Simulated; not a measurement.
Calculated with an electronic-structure code (gas phase, PBE0-D4/def2-TZVP geometries, no zero-point term in ΔE). CCSD(T)/CBS is the MP2 limit (def2-TZVPP, def2-QZVPP) plus CCSD(T) − MP2 in def2-TZVPP, frozen cores. For As outer-core shells are correlated without core-valence functions, which leaves a few kJ/mol of doubt a bond. Scalar relativity is left out up to krypton. One conformer a species, not always the lowest.

Consider the substitution at a C–O bond: `CO[SiH](F)O[SiH2]F` + `O[AsH2]` → `CO[AsH2]` + `O[SiH](F)O[SiH2]F`.

`CO[SiH](F)O[SiH2]F`:

Cartesian coordinates in Å:
```
C -0.374 1.580 -1.294
O -1.276 0.792 -0.542
Si -1.048 0.250 0.962
F -2.318 -0.631 1.301
O 0.278 -0.678 1.084
Si 1.278 -1.786 0.451
F 1.897 -1.202 -0.900
H -0.871 1.865 -2.221
H -0.095 2.491 -0.755
H 0.531 1.017 -1.536
H -0.939 1.331 1.954
H 2.391 -2.009 1.393
H 0.546 -3.021 0.103
```

`O[AsH2]`:

```xyz
5

O    -0.588    0.247   -0.910
As    0.576    0.159    0.463
H    -0.342    0.999   -1.454
H    -0.478   -0.063    1.546
H     0.832   -1.343    0.355
```

`CO[AsH2]`:

```xyz
8

C     0.081   -0.341   -0.942
O     0.610    0.805   -0.321
As    0.237    1.073    1.403
H    -1.017   -0.343   -0.918
H     0.437   -1.262   -0.462
H     0.411   -0.337   -1.984
H     0.510   -0.359    1.892
H    -1.269    0.766    1.333
```

`O[SiH](F)O[SiH2]F`:

Z-matrix (Å, degrees):
```
Si
F 1 1.591
O 1 1.622 2 106.8
O 1 1.618 2 110.6 3 -120.9
H 1 1.465 2 109.0 3 121.1
Si 3 1.622 1 150.9 2 39.1
H 4 0.958 1 120.2 2 65.0
F 6 1.592 3 109.2 1 54.8
H 6 1.478 3 110.4 1 -63.2
H 6 1.476 3 108.4 1 172.2
```

```json
{"species": "`CO[SiH](F)O[SiH2]F`", "HF/def2-TZVPP energy (Eh)": "-968.33163"}
{"species": "`O[AsH2]`", "HF/def2-TZVPP energy (Eh)": "-2310.83602"}
{"species": "`CO[AsH2]`", "HF/def2-TZVPP energy (Eh)": "-2349.87080"}
{"species": "`O[SiH](F)O[SiH2]F`", "HF/def2-TZVPP energy (Eh)": "-929.30069"}
```

Q: Work out ΔE.

A: ΔE = (-2349.87080) + (-929.30069) − (-968.33163) − (-2310.83602) = -0.00384 Eh = -10.1 kJ/mol. CCSD(T)/CBS gives -11.8 kJ/mol.

Largest T1 diagnostic among the species: 0.012.

Wall-clock times of runs on species here (5 to 13 atoms): PBE0-D4/def2-TZVPP single point (4 runs), 1.1 to 3 s each on 2 to 4 threads, plus one NVIDIA H100 GPU for one of the runs; MP2/def2-QZVPP single point (4 runs), 6.5 to 18 s each on 2 to 4 threads, plus one NVIDIA H100 GPU for one of the runs; PBE0-D4/def2-TZVP relaxation (4 runs), 8 to 95 s each on 2 to 4 threads, plus one NVIDIA H100 GPU for one of the runs; PBE0-D4/def2-TZVP vibrational analysis (3 runs), 28 s to 2.1 min each on 2 to 4 threads. They ran on various AMD EPYC and Arm Neoverse processors (where recorded). Some hosts and some GPUs were shared, and the program was a development build.
